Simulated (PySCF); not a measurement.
The aim was a calculation of SSi, charge +1, doublet, geometry from GFN2-xTB (a state made from the parent by changing its charge; the spin is typed, not shown lowest) with PySCF with DF-MP2/cc-pVTZ.

Here is a job for PySCF.
```python
from pyscf import gto, scf, mp

mol = gto.M(
    atom='''
Si   -0.000000   -0.000000   -1.090427
S     0.000000    0.000000    0.954123
''',
    basis='cc-pvtz',
    charge=1,
    spin=1,
    verbose=4,
)

mf = scf.UHF(mol)
mf = mf.density_fit(auxbasis='def2-universal-jkfit')
mf.kernel()

pt = mp.MP2(mf)
pt.kernel()
print('E(MP2) = %.10f' % pt.e_tot)
```

The log (banner, timings and long lists left out):

```
PySCF version 2.14.0

[INPUT] verbose = 4
[INPUT] num. atoms = 2
[INPUT] num. electrons = 29
[INPUT] charge = 1
[INPUT] spin (= nelec alpha-beta = 2S) = 1
[INPUT] symmetry False subgroup None
[INPUT] Mole.unit = angstrom
[INPUT] Symbol           X                Y                Z      unit          X                Y                Z       unit  Magmom
[INPUT]  1 Si     0.000000000000   0.000000000000  -1.090427000000 AA    0.000000000000   0.000000000000  -2.060608388831 Bohr   0.0
[INPUT]  2 S      0.000000000000   0.000000000000   0.954123000000 AA    0.000000000000   0.000000000000   1.803031159148 Bohr   0.0

nuclear repulsion = 57.9764228050574
number of shells = 18
number of NR pGTOs = 118
number of NR cGTOs = 68
basis = cc-pvtz
ecp = {}

******** <class 'pyscf.df.df_jk.DFUHF'> ********
method = DFUHF
initial guess = minao
damping factor = 0
level_shift factor = 0
DIIS = <class 'pyscf.scf.diis.CDIIS'>
diis_start_cycle = 1
diis_space = 8
diis_damp = 0
SCF conv_tol = 1e-09
SCF conv_tol_grad = None
SCF max_cycles = 50
direct_scf = False
number electrons alpha = 15  beta = 14
Set gradient conv threshold to 3.16228e-05
******** <class 'pyscf.df.df.DF'> ********
auxbasis = def2-universal-jkfit
init E= -686.339889007807

cycle= 1 E= -686.035428174072  delta_E= 0.304  |g|= 0.312  |ddm|= 0.867
cycle= 2 E= -686.080696812864  delta_E= -0.0453  |g|= 0.286  |ddm|= 0.604
cycle= 3 E= -686.139656311176  delta_E= -0.059  |g|= 0.0458  |ddm|= 0.229
cycle= 4 E= -686.142303132054  delta_E= -0.00265  |g|= 0.02  |ddm|= 0.0655
cycle= 5 E= -686.143043850596  delta_E= -0.000741  |g|= 0.00805  |ddm|= 0.0343
cycle= 6 E= -686.143265381826  delta_E= -0.000222  |g|= 0.00454  |ddm|= 0.0182
cycle= 7 E= -686.143387486954  delta_E= -0.000122  |g|= 0.00367  |ddm|= 0.0138
cycle= 8 E= -686.143529699072  delta_E= -0.000142  |g|= 0.00284  |ddm|= 0.0202
cycle= 9 E= -686.143639981152  delta_E= -0.00011  |g|= 0.00222  |ddm|= 0.0212
cycle= 10 E= -686.143702365818  delta_E= -6.24e-05  |g|= 0.00177  |ddm|= 0.0147
cycle= 11 E= -686.143768552991  delta_E= -6.62e-05  |g|= 0.00111  |ddm|= 0.0222
cycle= 12 E= -686.143796317265  delta_E= -2.78e-05  |g|= 0.000258  |ddm|= 0.0219
cycle= 13 E= -686.143796944248  delta_E= -6.27e-07  |g|= 8.17e-05  |ddm|= 0.00277
cycle= 14 E= -686.143796991952  delta_E= -4.77e-08  |g|= 2.96e-05  |ddm|= 0.000828
cycle= 15 E= -686.14379699481  delta_E= -2.86e-09  |g|= 1.26e-05  |ddm|= 0.000152
cycle= 16 E= -686.143796995232  delta_E= -4.22e-10  |g|= 4.23e-06  |ddm|= 5.53e-05
Extra cycle  E= -686.143796995257  delta_E= -2.55e-11  |g|= 2.47e-06  |ddm|= 5.16e-06
converged SCF energy = -686.143796995257  <S^2> = 0.83299671  2S+1 = 2.0813426

******** <class 'pyscf.mp.dfump2.DFUMP2'> ********
nocc = (np.int64(15), np.int64(14)), nmo = (68, 68)
E(DFUMP2) = -686.464611026181  E_corr = -0.320814030923391
E(SCS-DFUMP2) = -686.457124724491  E_corr = -0.313327729233478
E_corr(same-spin) = -0.0826720475476052
E_corr(oppo-spin) = -0.238141983375785
E(MP2) = -686.4646110262
```

Question: Diagnose this run.

Answer: frozen was left out, so core electrons are correlated in a valence basis. The run ends without an error, but with the wrong result: -686.46461 Eh against -686.37417 Eh for the correct input (-56.75 kcal/mol). Signs: MP2 correlation energy -0.3208 Eh in place of -0.2304 Eh. Both energies are for the UHF solution with the hole in a σ orbital (²Σ⁺), which is not shown to be the lowest doublet. Mend: frozen=10.
```diff
-pt = mp.MP2(mf)
+pt = mp.MP2(mf, frozen=10)
 pt.kernel()
```
